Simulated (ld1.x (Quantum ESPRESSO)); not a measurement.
Logarithmic derivatives: nickel (Ni), TM

```
Element                 : nickel (Ni)
Generator               : ld1.x (Quantum ESPRESSO) 7.5
Type                    : norm-conserving Troullier–Martins (Kleinman–Bylander form)
Functional              : PBE
Relativity              : scalar-relativistic
Frozen core             : [Ne]
Valence charge          : 18
Reference configuration : 3s2 3p6 3d8 4s2 4p0
Partial waves           : 3s (bound): rc 0.70 bohr; 3d (bound): rc 1.20 bohr; 3p (bound): rc 0.85 bohr
Local potential         : the p channel
Core correction         : none
```

Occupied shells without a wave of their own: 4s. They enter only through the test configuration that unscreens the potential.

The phase is arctan(r·u′/u) with u = r·R(r), unwrapped; energies in Ry, scanned from -10 to 5 Ry. A pole is an energy at which the radial function vanishes at the test radius. The pseudo phase is shifted by a multiple of π to meet the all-electron one at the reference energy, and phase errors are pseudo minus all-electron; the curves can meet again beyond the range given. Levels narrower than the energy grid can be missing from the lists of poles.

| channel | radius (bohr) | reference energy (Ry) | poles, all-electron | poles, pseudo | unbroken range about the reference energy with phases within 0.05 rad | phase error 1 Ry above the reference energy (rad) |
| --- | --- | --- | --- | --- | --- | --- |
| s | 1.30 | -8.16 | -7.04 | -7.04 | below 3.4 | -0.000 |
| p | 1.30 | -5.25 | -3.85 | -3.85 | the whole range | -0.000 |
| d | 1.30 | -0.65 | 1.20 | 1.23 | the whole range | +0.002 |

Phases in the d channel:

```csv
E (Ry),all-electron,pseudo
-10.00,1.324,1.324
-9.52,1.317,1.317
-9.04,1.310,1.310
-8.56,1.302,1.302
-8.08,1.292,1.293
-7.60,1.282,1.283
-7.12,1.271,1.272
-6.64,1.258,1.259
-6.16,1.244,1.245
-5.68,1.226,1.227
-5.20,1.205,1.207
-4.72,1.180,1.182
-4.24,1.148,1.150
-3.76,1.107,1.109
-3.28,1.050,1.052
-2.80,0.966,0.969
-2.32,0.832,0.835
-1.84,0.589,0.592
-1.36,0.114,0.117
-0.88,-0.574,-0.573
-0.40,-1.064,-1.063
0.08,-1.317,-1.315
0.56,-1.458,-1.455
1.04,-1.548,-1.544
1.52,-1.612,-1.607
2.00,-1.662,-1.655
2.48,-1.703,-1.695
2.96,-1.740,-1.730
3.44,-1.774,-1.762
3.92,-1.808,-1.793
4.40,-1.842,-1.823
4.88,-1.879,-1.855
```

Cost: the calculation behind this took 1.2 s on one thread (processor not recorded).
